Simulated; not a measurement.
Results of a calculation; reference values are marked as such.
All-electron atom: the ruthenium ion Ru+ in [Kr] 4d7. Code: a radial shooting solver on a logarithmic mesh with Libxc functionals. Model: Dirac Kohn-Sham, exchange-only PBE, spin-unpolarised, spherical densities, finite nucleus; open shells fill j = l - 1/2 first; Fermi nuclear charge, rms radius 4.4809 fm.

Radial electron density D(r) = 4 pi r^2 rho(r):

| r (bohr) | D(r) (e/bohr) |
|---|---|
| 0.001716 | 2.576 |
| 0.001966 | 3.260 |
| 0.002253 | 4.113 |
| 0.002581 | 5.170 |
| 0.002957 | 6.471 |
| 0.003388 | 8.061 |
| 0.003882 | 9.986 |
| 0.004447 | 12.29 |
| 0.005095 | 15.02 |
| 0.005837 | 18.21 |
| 0.006688 | 21.86 |
| 0.007662 | 25.97 |
| 0.008778 | 30.47 |
| 0.01006 | 35.26 |
| 0.01152 | 40.16 |
| 0.0132 | 44.92 |
| 0.01512 | 49.26 |
| 0.01733 | 52.82 |
| 0.01985 | 55.27 |
| 0.02274 | 56.38 |
| 0.02606 | 56.04 |
| 0.02985 | 54.43 |
| 0.0342 | 52.02 |
| 0.03918 | 49.58 |
| 0.04489 | 48.08 |
| 0.05143 | 48.42 |
| 0.05892 | 51.10 |
| 0.06751 | 55.94 |
| 0.07734 | 61.88 |
| 0.08932 | 67.36 |
| 0.1023 | 69.69 |
| 0.1172 | 67.95 |
| 0.1343 | 62.28 |
| 0.1539 | 54.58 |
| 0.1763 | 47.85 |
| 0.202 | 44.82 |
| 0.2314 | 46.34 |
| 0.2651 | 50.65 |
| 0.3038 | 54.09 |
| 0.348 | 53.18 |
| 0.3987 | 46.64 |
| 0.4568 | 36.18 |
| 0.5233 | 25.37 |
| 0.5996 | 17.50 |
| 0.6869 | 13.85 |
| 0.787 | 13.44 |
| 0.9017 | 14.10 |
| 1.033 | 13.98 |
| 1.184 | 12.44 |
| 1.356 | 9.905 |
| 1.553 | 7.170 |
| 1.78 | 4.827 |
| 2.039 | 3.086 |
| 2.336 | 1.897 |
| 2.676 | 1.121 |
| 3.066 | 0.6286 |
| 3.513 | 0.3281 |
| 4.025 | 0.1557 |
| 4.611 | 0.06533 |
| 5.283 | 0.02353 |
| 6.053 | 0.007053 |

D(r) has 4 maxima, at r = 0.0235, 0.104, 0.319, 0.954 bohr, and minima at 0.0471, 0.205, 0.750 bohr, inside which lie 2.05, 11.10, 29.12 electrons.

Run time: the run behind this took 0.11 s of wall time on one thread (processor not recorded).
